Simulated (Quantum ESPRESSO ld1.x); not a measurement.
The numbers below are computed, except where a source is named.
The mean radii <r> (bohr) of the occupied orbitals of an atom or ion are listed with their occupations. Level of theory: Dirac Kohn-Sham, LDA (Slater exchange, Perdew-Zunger correlation), spin-unpolarised, spherical densities, point nucleus (ld1.x of Quantum ESPRESSO 7.5).

| orbital | occ. | <r> |
|---|---|---|
| 1s1/2 | 2 | 0.01342 |
| 2s1/2 | 2 | 0.05503 |
| 2p1/2 | 2 | 0.04447 |
| 2p3/2 | 4 | 0.05453 |
| 3s1/2 | 2 | 0.1354 |
| 3p1/2 | 1 | 0.1260 |
| 3p3/2 | 2 | 0.1412 |

Name the element and its charge. Open shells, if any, are shared by 2j + 1.

Answer. Z = 93, neptunium, charge +78: Np78+ in [Ne] 3s2 3p3. The 1s radius gives Z: for a bare nucleus <r> = (2 gamma + 1)/(2Z) with gamma = sqrt(1 - (Z/c)^2), 0.01327 bohr for Z = 93, and screening makes it slightly larger (0.01342 here). The occupations add up to 15, and the charge is Z minus that.

Time and hardware: the run behind this needed 0.79 s (wall time) on one thread (processor not recorded).
